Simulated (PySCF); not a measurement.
H8N3Si3, charge +1, singlet, at a GFN2-xTB geometry (a state made from the parent by changing its charge).

The PySCF input:
```python
from pyscf import gto, scf, mp

mol = gto.M(
    atom='''
N     0.62299801   -1.54036233    0.08250806
Si    1.73964170   -0.32533015   -0.18897763
N     1.11405294    1.22550422   -0.16891072
Si   -0.60285170    1.73300251    0.00928528
N    -1.49639650    0.25526403   -0.12757313
Si   -1.16019011   -1.39605226    0.27350873
H     0.95028882   -2.49475643    0.13332461
H     3.13092010   -0.59443914   -0.43434845
H     1.74763573    2.00385493   -0.28412092
H    -0.88752388    2.57630217   -1.14445312
H    -0.67403132    2.35717295    1.32784228
H    -2.47003439    0.41044644   -0.34095973
H    -1.73856370   -2.26547213   -0.74299525
H    -1.41567068   -1.73863140    1.67011209
''',
    basis='pcseg-0',
    charge=1,
    verbose=3,
)

mf = scf.RHF(mol)
mf.kernel()

pt = mp.MP2(mf, frozen=18)
pt.kernel()
print('E(MP2) = %.10f' % pt.e_tot)
```

Problem. Predict the number of basis functions from MP2/pcseg-0 in PySCF.

Solution. 82

Problem. What is the computed total energy (MP2/pcseg-0)?

Solution. -1033.561439 Ha

Problem. What SCF-reference HOMO energy does MP2/pcseg-0 give?

Solution. -14.73 eV

Problem. Give the MP2 correlation energy at the level MP2/pcseg-0.

Solution. -0.4649 Eh

Problem. What nuclear repulsion energy does MP2/pcseg-0 give?

Solution. 458.3069 Eh

Problem. Give the SCF-reference HOMO-LUMO gap at the level MP2/pcseg-0.

Solution. 12.00 eV
